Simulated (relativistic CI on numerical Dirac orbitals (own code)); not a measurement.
# Sensitivity of the levels of Mc27+ to α and to the nuclear radius

These numbers are calculated, not measured: Dirac-Coulomb-Breit CI, orbitals from a KLI potential per configuration, derivatives by finite differences, unscaled Slater integrals, QED left out (own radial code, finite nucleus).

Configuration list (outside the closed core [Xe] 4f14 5d10): 5f8 6s2, 5f10, 5f9 6s. The list is cut by size and lacks configurations that can hold low levels.

With x = (α/α₀)² − 1 an excitation energy changes as ω = ω₀ + qx; K = 2q/ω₀ is the relative enhancement. Terms are leading LS components, so labels can repeat. The field-shift factor is F = δν/δ⟨r²⟩ for the transition from the lowest level.

Lowest level 5f8 6s2 5G_6.

```csv
Level,ω₀ (cm⁻¹),q (cm⁻¹),F (GHz/fm²)
5f8 6s2 3F_4,6847.4,-3216,-3.31
5f8 6s2 3P_2,26514.9,1421,4.25
5f8 6s2 3P_0,50655.3,21630,8.61
5f8 6s2 7F_5,50838.0,57840,73.9
5f8 6s2 7F_6,57002.0,47140,61.8
5f8 6s2 7F_3,57711.1,57000,72.4
5f8 6s2 5D_1,68932.3,61730,75.4
5f8 6s2 5D_4,71374.1,48150,64.5
5f8 6s2 3M_10,77751.9,48170,68.9
5f8 6s2 3I_7,78222.3,47710,68.1
5f8 6s2 3G_5,86143.3,51210,69.3
5f8 6s2 3K_8,86403.7,49200,69.9
5f8 6s2 3L_9,90680.9,49970,71.6
5f8 6s2 3G_3,91229.4,52910,74.3
5f8 6s2 3H_5,93103.3,48600,65.4
5f8 6s2 3H_6,93565.6,49510,70.2
5f8 6s2 3F_2,97048.4,53630,76.3
5f8 6s2 3I_7,100359.7,48770,71.4
5f8 6s2 5P_2,105081.2,60280,80.9
5f8 6s2 5G_4,106104.2,73610,94.6
5f8 6s2 5D_3,108548.9,54230,75.5
5f8 6s2 5H_6,111925.5,56290,78.6
5f8 6s2 3F_2,113129.0,63490,82.4
```

At this charge energies of transitions that change n are usually good to better than 1 %, and those within a shell (Δn = 0) to a few per cent. Terms inside the open d or f shell come out 10 to 20 % too wide with unscaled integrals.

Problem. Which transition from the lowest level has the largest |K|?

Solution. 5f8 6s2 7F_5 at 50838.0 cm⁻¹, K = 2.28.
